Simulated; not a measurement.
**Nudged elastic band run: H₅OPZn**

Input:

```yaml
crystal:
  periodic: [false, false, false]
  atoms:
    - { symbol: Zn, position_ang: [-0.483824, -1.506902, 0.129764] }
    - { symbol: H, position_ang: [0.015118, -2.771075, -0.605029] }
    - { symbol: O, position_ang: [-1.327428, -0.31482, 1.212039] }
    - { symbol: H, position_ang: [1.565826, 1.229377, -1.70671] }
    - { symbol: P, position_ang: [0.747287, 0.816441, -0.624604] }
    - { symbol: H, position_ang: [-1.899871, -0.702024, 1.880444] }
    - { symbol: H, position_ang: [-0.173926, 1.885867, -0.68471] }
    - { symbol: H, position_ang: [1.556819, 1.363036, 0.398804] }
basis:
  gaussian: { orbitals: def2-mTZVP }
hamiltonian:
  xc: pbe0
neb:
  order_check: false
  images: 9
  f_tol: 0.05
  max_iterations: 60
  final_atoms:
    - { symbol: Zn, position_ang: [-0.51780109, 0.54737625, 0.38427319] }
    - { symbol: H, position_ang: [0.52079346, -2.77769946, -0.80526315] }
    - { symbol: O, position_ang: [-0.77631823, -1.19866601, 0.68073906] }
    - { symbol: H, position_ang: [0.91835294, -3.20604132, -1.27137741] }
    - { symbol: P, position_ang: [-0.1263165, 2.74448931, -0.01181495] }
    - { symbol: H, position_ang: [-1.69710139, -1.46922535, 0.75359633] }
    - { symbol: H, position_ang: [0.69979088, 2.88784687, 1.14339181] }
    - { symbol: H, position_ang: [0.97860094, 2.47181971, -0.87354688] }
  initial_path:
    images:
      - { positions_ang: [[-0.483824, -1.506902, 0.129764], [0.015118, -2.771075, -0.605029], [-1.327428, -0.31482, 1.212039], [1.565826, 1.229377, -1.70671], [0.747287, 0.816441, -0.624604], [-1.899871, -0.702024, 1.880444], [-0.173926, 1.885867, -0.68471], [1.556819, 1.363036, 0.398804]] }
      - { positions_ang: [[-0.60609719, -1.33340098, 0.08917665], [0.1606615, -2.47037194, -0.61019869], [-1.30744254, -0.43874473, 1.30034501], [1.51248837, 0.87201433, -1.56588409], [0.7206144, 0.87939796, -0.72308922], [-1.89182633, -0.85503739, 1.93032104], [-0.04143689, 2.01555768, -0.78081284], [1.45303968, 1.33048508, 0.36014014]] }
      - { positions_ang: [[-0.72837039, -1.15989995, 0.04858929], [0.30620501, -2.16966888, -0.61536837], [-1.28745707, -0.56266946, 1.38865103], [1.45915074, 0.51465165, -1.42505818], [0.6939418, 0.94235492, -0.82157443], [-1.88378166, -1.00805079, 1.98019807], [0.09105222, 2.14524836, -0.87691568], [1.34926036, 1.29793415, 0.32147627]] }
      - { positions_ang: [[-0.85064358, -0.98639893, 0.00800194], [0.45174851, -1.86896582, -0.62053806], [-1.26747161, -0.68659419, 1.47695704], [1.4058131, 0.15728898, -1.28423228], [0.6672692, 1.00531188, -0.92005965], [-1.87573699, -1.16106418, 2.03007511], [0.22354133, 2.27493904, -0.97301852], [1.24548104, 1.26538323, 0.28281241]] }
      - { positions_ang: [[-0.97291678, -0.81289791, -0.03258541], [0.59729202, -1.56826277, -0.62570774], [-1.24748615, -0.81051892, 1.56526306], [1.35247547, -0.2000737, -1.14340637], [0.64059661, 1.06826884, -1.01854486], [-1.86769233, -1.31407757, 2.07995214], [0.35603043, 2.40462972, -1.06912136], [1.14170172, 1.2328323, 0.24414855]] }
      - { positions_ang: [[-1.09518997, -0.63939689, -0.07317277], [0.74283552, -1.26755971, -0.63087743], [-1.22750069, -0.93444365, 1.65356907], [1.29913784, -0.55743637, -1.00258046], [0.61392401, 1.1312258, -1.11703008], [-1.85964766, -1.46709097, 2.12982918], [0.48851954, 2.5343204, -1.1652242], [1.0379224, 1.20028138, 0.20548469]] }
      - { positions_ang: [[-0.97971219, -0.40204226, 0.01831643], [0.69842711, -1.56958766, -0.66575457], [-1.1372642, -0.98728812, 1.45900307], [1.22298086, -1.08715736, -1.05633985], [0.46587591, 1.4538785, -0.89598705], [-1.8271384, -1.46751784, 1.85458261], [0.53077381, 2.6050257, -0.703501], [1.02605811, 1.45458905, -0.01032163]] }
      - { positions_ang: [[-0.86423442, -0.16468763, 0.10980562], [0.6540187, -1.87161561, -0.70063172], [-1.0470277, -1.04013259, 1.26443707], [1.14682388, -1.61687835, -1.11009924], [0.3178278, 1.77653121, -0.67494403], [-1.79462915, -1.46794472, 1.57933604], [0.57302808, 2.67573099, -0.2417778], [1.01419381, 1.70889671, -0.22612794]] }
      - { positions_ang: [[-0.74875664, 0.07266699, 0.20129481], [0.60961029, -2.17364356, -0.73550886], [-0.95679121, -1.09297707, 1.06987106], [1.0706669, -2.14659934, -1.16385863], [0.1697797, 2.09918391, -0.453901], [-1.7621199, -1.4683716, 1.30408947], [0.61528234, 2.74643628, 0.2199454], [1.00232952, 1.96320438, -0.44193425]] }
      - { positions_ang: [[-0.63327886, 0.31002162, 0.292784], [0.56520187, -2.47567151, -0.77038601], [-0.86655472, -1.14582154, 0.87530506], [0.99450992, -2.67632033, -1.21761802], [0.0217316, 2.42183661, -0.23285797], [-1.72961065, -1.46879847, 1.0288429], [0.65753661, 2.81714158, 0.68166861], [0.99046523, 2.21751204, -0.65774057]] }
      - { positions_ang: [[-0.51780109, 0.54737625, 0.38427319], [0.52079346, -2.77769946, -0.80526315], [-0.77631823, -1.19866601, 0.68073906], [0.91835294, -3.20604132, -1.27137741], [-0.1263165, 2.74448931, -0.01181495], [-1.69710139, -1.46922535, 0.75359633], [0.69979088, 2.88784687, 1.14339181], [0.97860094, 2.47181971, -0.87354688]] }
```

Command:

```bash
$ dft run input.yaml --threads 2 --pin off --max-ram 3072MiB --backend cpu --events-out ev --progress --plain --runs-dir out
```

Output, in part (warnings, iteration lines, the closing report on the highest movable image, with atoms numbered from 0):

```
NEB end point (image 0): max|allowed force component| = 1.935e-2 eV/Å (the criterion of neb.relax_end_points is 1.000e-2)
NEB end point (image 10): max|allowed force component| = 1.763e-2 eV/Å (the criterion of neb.relax_end_points is 1.000e-2)
NEB iter   1: max|band force component| = 6.468e1 eV/Å  barrier→ = 18.8695 eV  barrier← = 18.9599 eV  Δτ_max = 0.2000 Å  (300 SCF iters)
NEB iter   2: max|band force component| = 1.618e1 eV/Å  barrier→ = 5.4022 eV  barrier← = 5.4926 eV  Δτ_max = 0.2000 Å  (292 SCF iters)
NEB iter   3: max|band force component| = 9.291e0 eV/Å  barrier→ = 2.1526 eV  barrier← = 2.2430 eV  Δτ_max = 0.2000 Å  (282 SCF iters)
NEB iter   4: max|band force component| = 4.006e0 eV/Å  barrier→ = 2.0945 eV  barrier← = 2.1849 eV  Δτ_max = 0.2000 Å  (285 SCF iters)
NEB iter   5: max|band force component| = 1.882e0 eV/Å  barrier→ = 1.8986 eV  barrier← = 1.9890 eV  Δτ_max = 0.2000 Å  (283 SCF iters)
NEB iter   6: max|band force component| = 6.947e-1 eV/Å  barrier→ = 1.8776 eV  barrier← = 1.9680 eV  Δτ_max = 0.1932 Å  (279 SCF iters)
NEB iter   7: max|band force component| = 4.999e-1 eV/Å  barrier→ = 1.9047 eV  barrier← = 1.9951 eV  CI = image 4  Δτ_max = 0.1943 Å  (281 SCF iters)
NEB iter   8: max|band force component| = 5.157e-1 eV/Å  barrier→ = 1.8606 eV  barrier← = 1.9509 eV  CI = image 4  Δτ_max = 0.0989 Å  (276 SCF iters)
NEB iter   9: max|band force component| = 4.270e-1 eV/Å  barrier→ = 1.8380 eV  barrier← = 1.9284 eV  CI = image 4  Δτ_max = 0.0993 Å  (274 SCF iters)
NEB iter  10: max|band force component| = 2.254e-1 eV/Å  barrier→ = 1.8204 eV  barrier← = 1.9108 eV  CI = image 4  Δτ_max = 0.1024 Å  (265 SCF iters)
NEB iter  11: max|band force component| = 1.951e-1 eV/Å  barrier→ = 1.8201 eV  barrier← = 1.9105 eV  CI = image 4  Δτ_max = 0.0500 Å  (264 SCF iters)
NEB iter  12: max|band force component| = 1.528e-1 eV/Å  barrier→ = 1.8109 eV  barrier← = 1.9013 eV  CI = image 4  Δτ_max = 0.0500 Å  (257 SCF iters)
NEB iter  13: max|band force component| = 5.721e-2 eV/Å  barrier→ = 1.8061 eV  barrier← = 1.8965 eV  CI = image 4  Δτ_max = 0.0941 Å  (264 SCF iters)
NEB iter  14: max|band force component| = 5.848e-2 eV/Å  barrier→ = 1.8056 eV  barrier← = 1.8960 eV  CI = image 4  Δτ_max = 0.0476 Å  (264 SCF iters)
NEB iter  15: max|band force component| = 5.305e-2 eV/Å  barrier→ = 1.8054 eV  barrier← = 1.8958 eV  CI = image 4  Δτ_max = 0.0484 Å  (243 SCF iters)
NEB iter  16: max|band force component| = 6.049e-2 eV/Å  barrier→ = 1.8054 eV  barrier← = 1.8958 eV  CI = image 4  Δτ_max = 0.0241 Å  (241 SCF iters)
NEB iter  17: max|band force component| = 5.721e-2 eV/Å  barrier→ = 1.8054 eV  barrier← = 1.8957 eV  CI = image 4  Δτ_max = 0.0241 Å  (232 SCF iters)
NEB iter  18: max|band force component| = 8.275e-2 eV/Å  barrier→ = 1.8054 eV  barrier← = 1.8957 eV  CI = image 4  Δτ_max = 0.0120 Å  (236 SCF iters)
NEB iter  19: max|band force component| = 3.264e-2 eV/Å  barrier→ = 1.8054 eV  barrier← = 1.8957 eV  CI = image 4  Δτ_max = 0.0000 Å  (479 SCF iters)
Total energy: -59823.22716871 eV, -2198.4630488102 hartree
Atom 0 at    -0.376659    -0.751134     0.507006 Å, force    -0.002370    -0.000145     0.000553 eV/Å
Atom 1 at     0.970462    -1.262924    -0.547800 Å, force    -0.001569    -0.001513    -0.001222 eV/Å
Atom 2 at    -1.558512    -1.532074     1.622449 Å, force     0.001459     0.000969    -0.000960 eV/Å
Atom 3 at     0.965243    -0.389600    -1.256624 Å, force     0.004938     0.002041     0.001794 eV/Å
Atom 4 at     0.426905     1.099650    -0.841234 Å, force    -0.002765     0.001511     0.001149 eV/Å
Atom 5 at    -2.264256    -0.940382     1.902186 Å, force    -0.000529    -0.000131     0.000599 eV/Å
Atom 6 at     0.229898     2.445947    -1.294965 Å, force     0.000029    -0.001895     0.000629 eV/Å
Atom 7 at     1.606920     1.330417    -0.091019 Å, force     0.000808    -0.000838    -0.002542 eV/Å
Dipole moment:     0.138520     0.582730    -0.227980 e Å
```

It converged. Neighbouring images differ by up to 1.6 eV, so the band resolves the path poorly. A vibrational analysis at the climbing image gives one clearly imaginary mode, 1358i cm⁻¹: a first-order saddle point. The orbitals stay closed-shell, which can raise the energy where a bond breaks towards radicals; this wasn't checked here.

Final band (atoms are numbered from 1 in the order of the input):

```json
{"image": "0", "path coordinate (Å)": "0.00", "energy (kcal/mol)": "0.0", "Zn1–H2 (Å)": "1.54", "H4–P5 (Å)": "1.42", "H2–H4 (Å)": "4.43"}
{"image": "1", "path coordinate (Å)": "1.16", "energy (kcal/mol)": "0.5", "Zn1–H2 (Å)": "1.55", "H4–P5 (Å)": "1.42", "H2–H4 (Å)": "3.98"}
{"image": "2", "path coordinate (Å)": "2.33", "energy (kcal/mol)": "2.5", "Zn1–H2 (Å)": "1.55", "H4–P5 (Å)": "1.42", "H2–H4 (Å)": "3.03"}
{"image": "3", "path coordinate (Å)": "3.49", "energy (kcal/mol)": "5.0", "Zn1–H2 (Å)": "1.55", "H4–P5 (Å)": "1.41", "H2–H4 (Å)": "2.43"}
{"image": "4", "path coordinate (Å)": "4.66", "energy (kcal/mol)": "41.6", "Zn1–H2 (Å)": "1.79", "H4–P5 (Å)": "1.64", "H2–H4 (Å)": "1.12"}
{"image": "5", "path coordinate (Å)": "5.69", "energy (kcal/mol)": "7.7", "Zn1–H2 (Å)": "2.48", "H4–P5 (Å)": "2.22", "H2–H4 (Å)": "0.76"}
{"image": "6", "path coordinate (Å)": "6.72", "energy (kcal/mol)": "-0.9", "Zn1–H2 (Å)": "3.10", "H4–P5 (Å)": "3.05", "H2–H4 (Å)": "0.75"}
{"image": "7", "path coordinate (Å)": "7.76", "energy (kcal/mol)": "-1.3", "Zn1–H2 (Å)": "3.15", "H4–P5 (Å)": "3.78", "H2–H4 (Å)": "0.75"}
{"image": "8", "path coordinate (Å)": "8.79", "energy (kcal/mol)": "-1.7", "Zn1–H2 (Å)": "3.09", "H4–P5 (Å)": "4.55", "H2–H4 (Å)": "0.75"}
{"image": "9", "path coordinate (Å)": "9.82", "energy (kcal/mol)": "-2.0", "Zn1–H2 (Å)": "3.31", "H4–P5 (Å)": "5.35", "H2–H4 (Å)": "0.75"}
{"image": "10", "path coordinate (Å)": "10.85", "energy (kcal/mol)": "-2.1", "Zn1–H2 (Å)": "3.68", "H4–P5 (Å)": "6.17", "H2–H4 (Å)": "0.75"}
```

Time of the run: 5.5 min on 2 threads of Arm Neoverse V2, with other jobs on the host, peak memory 0.2 GiB.
